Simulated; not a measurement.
A nudged elastic band was laid between two geometries of FH + GaH3 (6 atoms, charge 0, multiplicity 1).

The calculation used an electronic-structure code, RKS B3LYP-D4/def2-SVP.

```json
{
 "movable images": "9",
 "climbing image": "yes",
 "spring": "5.0 eV/Å²",
 "optimiser": "quadratic models (default)",
 "start path": "through a guess of the saddle point",
 "force threshold": "0.05 eV/Å",
 "iteration limit": "60",
 "end points": "relaxed"
}
```

First end point:

```xyz
6
Properties=species:S:1:pos:R:3
Ga 0.003 0.142 0.040
H 0.003 0.550 1.577
H 1.371 0.133 -0.733
H -1.373 0.064 -0.715
F 0.062 -2.006 0.837
H 0.062 -1.795 1.746
```

Last end point:

```xyz
6
Properties=species:S:1:pos:R:3
Ga 0.016 -0.479 -0.400
H 0.015 0.136 2.174
H 1.426 0.158 -0.613
H -1.426 0.088 -0.590
F 0.062 -2.190 0.050
H 0.035 -0.625 2.131
```

(1) What changes between the two ends?

(2) Give the energies along the band, and the barrier.

(3) What is the geometry of the highest image?

(4) What are the harmonic wavenumbers there?

## Answers

(1) Bonds broken: Ga1–H2, F5–H6. Bonds formed: Ga1–F5, H2–H6. FH + GaH3 becomes FGaH2 + H2.

(2) It converged. The highest image is number 4 of 0 to 10, 32.2 kJ/mol above the first end and 92.0 kJ/mol above the last; the last end lies 59.8 kJ/mol below the first. A vibrational analysis at the climbing image gives one clearly imaginary mode, 1001i cm⁻¹: a first-order saddle point. The orbitals stay closed-shell, which can raise the energy where a bond breaks towards radicals; this wasn't checked here.

```json
{"image": "0", "path coordinate (Å)": "0.00", "energy (kJ/mol)": "0.0", "Ga1–H2 (Å)": "1.59", "F5–H6 (Å)": "0.93", "Ga1–F5 (Å)": "2.29"}
{"image": "1", "path coordinate (Å)": "0.27", "energy (kJ/mol)": "0.6", "Ga1–H2 (Å)": "1.60", "F5–H6 (Å)": "0.94", "Ga1–F5 (Å)": "2.30"}
{"image": "2", "path coordinate (Å)": "0.54", "energy (kJ/mol)": "3.5", "Ga1–H2 (Å)": "1.62", "F5–H6 (Å)": "0.95", "Ga1–F5 (Å)": "2.28"}
{"image": "3", "path coordinate (Å)": "0.81", "energy (kJ/mol)": "15.3", "Ga1–H2 (Å)": "1.68", "F5–H6 (Å)": "1.00", "Ga1–F5 (Å)": "2.16"}
{"image": "4", "path coordinate (Å)": "1.08", "energy (kJ/mol)": "32.2", "Ga1–H2 (Å)": "1.79", "F5–H6 (Å)": "1.18", "Ga1–F5 (Å)": "2.02"}
{"image": "5", "path coordinate (Å)": "1.30", "energy (kJ/mol)": "13.4", "Ga1–H2 (Å)": "1.89", "F5–H6 (Å)": "1.40", "Ga1–F5 (Å)": "1.92"}
{"image": "6", "path coordinate (Å)": "1.52", "energy (kJ/mol)": "-20.1", "Ga1–H2 (Å)": "2.03", "F5–H6 (Å)": "1.63", "Ga1–F5 (Å)": "1.84"}
{"image": "7", "path coordinate (Å)": "1.74", "energy (kJ/mol)": "-43.1", "Ga1–H2 (Å)": "2.19", "F5–H6 (Å)": "1.87", "Ga1–F5 (Å)": "1.80"}
{"image": "8", "path coordinate (Å)": "1.96", "energy (kJ/mol)": "-54.5", "Ga1–H2 (Å)": "2.35", "F5–H6 (Å)": "2.11", "Ga1–F5 (Å)": "1.78"}
{"image": "9", "path coordinate (Å)": "2.18", "energy (kJ/mol)": "-58.9", "Ga1–H2 (Å)": "2.50", "F5–H6 (Å)": "2.36", "Ga1–F5 (Å)": "1.77"}
{"image": "10", "path coordinate (Å)": "2.40", "energy (kJ/mol)": "-59.8", "Ga1–H2 (Å)": "2.65", "F5–H6 (Å)": "2.60", "Ga1–F5 (Å)": "1.77"}
```

(3) 
```xyz
6
Properties=species:S:1:pos:R:3
Ga 0.010 -0.149 -0.074
H 0.016 -0.014 1.707
H 1.429 0.162 -0.636
H -1.428 0.094 -0.617
F 0.060 -1.959 0.815
H 0.042 -1.045 1.558
```

(4) 1001i, 450, 483, 596, 719, 787, 1052, 1204, 1742, 1807, 2008, 2026 cm⁻¹.

Run time: 2.6 min on 1 thread of Arm Neoverse V1, on a shared host, peak memory 0.12 GiB.
